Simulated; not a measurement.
C2H (SMILES [C-]#C), charge -1, singlet, at a GFN2-xTB geometry (a gas-phase anion, which may not be bound at this level).

Here is a job for the program.
Input:
```yaml
crystal:
  periodic: [false, false, false]
  atoms:
    - {symbol: C, position_ang: [-0.00000000, -0.00000000, -0.47996454]}
    - {symbol: C, position_ang: [0.00000000, 0.00000000, 0.74605881]}
    - {symbol: H, position_ang: [-0.00000000, -0.00000000, -1.59656562]}
basis:
  gaussian:
    orbitals: cc-pVDZ
hamiltonian:
  xc: {name: SVWN5}
total_charge: -1
```

Problem. Predict the number of basis functions from the program with SVWN5/cc-pVDZ.

Solution. 33

Problem. Estimate the total energy that SVWN5/cc-pVDZ returns for this input.

Solution. -75.9664 Eh

A gas-phase anion may not be bound at this level; its values then depend on the basis.
